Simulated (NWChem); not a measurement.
System: CH$_{8}$BN; SMILES of its parts BC.N

NWChem input:

```
start job
memory heap 200 mb stack 900 mb global 1100 mb
geometry units angstroms noautoz
  B      0.697373    -0.088234    -0.000002
  H      1.377844     0.026672    -1.018112
  H      1.377982     0.026936     1.017990
  C     -0.288165    -1.362466     0.000249
  H      0.308416    -2.289572     0.001268
  H     -0.941243    -1.421585    -0.890874
  H     -0.942393    -1.420372     0.890616
  N     -0.240188     1.265233    -0.000106
  H     -0.842978     1.294911    -0.824068
  H      0.335502     2.107369    -0.000772
  H     -0.842107     1.295618     0.824463
end
basis spherical
  * library def2-svp
end
dft
  xc b3lyp
  iterations 150
  mulliken
end
task dft energy
```

Coordinates come from a PBE0/def2-SVP optimisation. B3LYP is NWChem's, with the RPA form of VWN correlation.

Problem. Predict the main results of this run. (B3LYP/def2-SVP.) Quantities: energy (Ha); highest occupied level (eV); orbital gap (eV); dipole (D).

Solution. 
```json
{
  "energy (Ha)": "-122.45",
  "highest occupied level (eV)": "-6.99",
  "orbital gap (eV)": "7.23",
  "dipole (D)": "5.33"
}
```
